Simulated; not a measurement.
All-electron atom: the fermium ion Fm77+ in [Ar] 3d5. Calculated with a radial shooting solver on a logarithmic mesh with Libxc functionals: Dirac Kohn-Sham, BP86, spin-unpolarised, spherical densities, finite nucleus; open shells fill j = l - 1/2 first; Fermi nuclear charge, rms radius 5.89 fm (estimated from 0.836 A^(1/3) + 0.57 fm).

Normalised radial functions P(r) = r R(r) (large component), r in bohr:

```
   r/bohr * 2p1/2, o 3p1/2, + 3d5/2 (the largest magnitude, 4.57, reaches the edge; | marks zero, & curves that meet)
0.0005009                             +&
0.0006217                             +&
0.0007715                             +&
0.0009576                             +o*
 0.001188                             +o*
 0.001475                             +o *
 0.001831                             + o*
 0.002254                             + o *
 0.002797                             + o  *
 0.003472                             +  o  *
 0.004309                             +   o  *
 0.005348                             +    o  *
 0.006637                             +     o   *
 0.008237                             +      o     *
  0.01022                             +       o      *
  0.01269                             |+       o        *
  0.01575                             |+         o         *
  0.01954                             | +        o            *
  0.02426                             |  +       o              *
  0.02986                             |   +     o                *
  0.03706                             |     +o                  *
    0.046                             | o      +             *
  0.05709                        o    |           +      *
  0.07085                 o           |            * +
  0.08794            o                |       *        +
   0.1091          o                  |   *             +
   0.1355            o                |*              +
   0.1681                 o           *           +
   0.2086                       o     *      +
    0.259                          o  *  +
   0.3214                            o*+
   0.3989                             &
```

2p1/2: eigenvalue -32775 eV, 0 radial nodes, <r> = 0.0393 bohr, 90 % of the charge inside 0.0673 bohr. 3p1/2: eigenvalue -12369.0 eV, 1 radial node at r = 0.0489 bohr, <r> = 0.116 bohr, 90 % of the charge inside 0.176 bohr. 3d5/2: eigenvalue -10067.8 eV, 0 radial nodes, <r> = 0.119 bohr, 90 % of the charge inside 0.182 bohr.

Cost: the run behind this took 0.07 s on one thread (processor not recorded).
